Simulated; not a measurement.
Computed with an electronic-structure code on PBE0-D4/def2-TZVP structures; ΔE is electronic, products minus reactants. CCSD(T)/CBS adds triple-zeta CCSD(T) − MP2 to the extrapolated MP2 energy (def2 sets, frozen cores). This one scheme is used for every species. DFT in def2-TZVPP. B3LYP here is the variant with VWN-RPA as its local correlation; programs differ in this. One conformer a species, not always the lowest.

Reaction (substitution at a C–Si bond): `[CH3][AlH][CH2][SiH2]F` + `C#CO` → `C#CO[CH2][AlH][CH3]` + `F[SiH3]`

```csv
level,ΔE (kcal/mol),difference from CCSD(T)/CBS
r2SCAN-D4,20.2,-1.7
B3LYP-D4,21.1,-0.8
ωB97M-V,21.3,-0.6
B2PLYP,21.8,-0.1
PBE,20.8,-1.1
HF/def2-TZVPP,22.9,1.0
MP2/def2-TZVPP,21.9,0.0
SCS-MP2/def2-TZVPP,20.9,-1.0
HF/CBS(def2),22.8,0.9
CCSD/CBS(def2),23.1,1.2
CCSD(T)/CBS,21.9,0
```

Largest T1 diagnostic among the species: 0.013.

The D4 term adds −1.0 kcal/mol with B3LYP and −0.5 kcal/mol with PBE0; it sums over pairs of atoms, weighted by their polarisabilities, and B3LYP, whose exchange is more repulsive, gets the larger term. In def2-TZVPP, CCSD(T) changes the Hartree–Fock value by −2.1 kcal/mol (the triples alone add −1.2 kcal/mol) and MP2 changes it by −1.0 kcal/mol. From PBE to PBE0 (25 % exact exchange), in def2-TZVPP and without D4, ΔE moves by +1.1 kcal/mol.

CCSD(T)/CBS has its own doubt, a few kJ/mol and more with outer-core shells, so smaller differences from it don't rank the levels.

Wall times of runs on species here (5 to 13 atoms): B97M-V/def2-TZVPP single point (2 runs), 1.4 to 2.8 s each; B3LYP-D4/def2-TZVPP single point (4 runs), 0.65 to 8 s each; wB97M-V/def2-TZVPP single point (4 runs), 1.7 to 18 s each; CCSD(T)/def2-TZVPP single point (4 runs), 1.4 s to 17 min each. They ran on 2 to 4 threads of Arm Neoverse V1 or Arm Neoverse V2 (where recorded). Some hosts were shared with other jobs. The program was a development build.
